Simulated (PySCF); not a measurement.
Method: ωB97X-D3(BJ)/def2-TZVP // PBE0-D3(BJ)/def2-SVP run with PySCF. Gas-phase values, no solvent. Excitations are Tamm–Dancoff values on a coarser integration grid. The basis has no diffuse functions, so Rydberg states are missing or too high.

Reference species (SMILES): `c1ccc2occc2c1` (neutral, multiplicity 1).

```
Item                                                 Value
------------------------------------------------  --------
HOMO                                              -8.59 eV
T1 excitation (TDA)                                3.72 eV
adiabatic ionisation energy (no zero-point term)   8.22 eV
```

After one change: the HOMO drops by 0.95 eV; the T1 excitation (TDA) decreases by 0.58 eV; the adiabatic ionisation energy (no zero-point term) increases by 0.83 eV.

### Question
Name the change that produced these shifts. The new species is one of these.
A) `F[Si]1(F)C=Cc2ccccc21`
B) `O=S1(=O)C=Cc2ccccc21`
C) `B1C=Cc2ccccc21`
D) `[CH]1=Cc2cccc[c]2[GaH]1`

### Answer
B, `O=S1(=O)C=Cc2ccccc21`
